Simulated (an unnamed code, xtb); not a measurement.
One start relaxed at several levels (xtb for GFN2-xTB, else the unnamed code in def2-TZVP; the unnamed code runs restricted): C5H10, drawn as CCC1CC1.

```xyz
15

C      0.9890     1.5353    -0.8150
C     -0.9021    -1.5660     0.4939
C     -0.6911    -0.3666     1.4056
C      0.2642    -0.6210     0.2492
C      0.1023     0.3048    -0.9631
H      0.8764     2.1853    -1.7082
H      2.0548     1.2341    -0.7259
H      0.6948     2.1139     0.0865
H     -1.7716    -1.4638    -0.1905
H     -0.6212    -2.5355     0.9567
H     -1.4306     0.4496     1.2597
H     -0.2809    -0.6260     2.4043
H      1.2630    -1.0263     0.5197
H      0.4054    -0.2510    -1.8759
H     -0.9522     0.6335    -1.0971
```
Charge 0, spin multiplicity 1.

Bonds are judged by distance (1.2 times the sum of covalent radii, 1.32 for bridging hydrogen, 1.5 where pieces are held stiffly; atoms across a flat four-ring of two O, N, S or halogen bridges, and doubly bridged s-block atoms, are not joined).

```tsv
level	first stationary point	lowering from it (kcal/mol)	final structure	point group	C–C bonds (Å)	C–H bonds (Å)	lowest mode (cm⁻¹)	rough cost (core-s, shared machine)
GFN2-xTB	minimum	0.0	same bonds	C1	1.498 to 1.526	1.079 to 1.094	89	-
PBE0-D3(BJ)	minimum	0.0	same bonds	C1	(withheld)	(withheld)	(withheld)	800
```

Q: Estimate the withheld PBE0-D3(BJ) entries.

A: 
- PBE0-D3(BJ), C–C bonds (Å): 1.496 to 1.520
- PBE0-D3(BJ), C–H bonds (Å): 1.083 to 1.096
- PBE0-D3(BJ), lowest mode (cm⁻¹): 111

GFN2-xTB: Another start of this set ends 2.49 kcal/mol lower at this level (CC1(C)CC1; C2v).
PBE0-D3(BJ): Another start of this set ends 4.91 kcal/mol lower at this level (C=C(C)CC; C1).
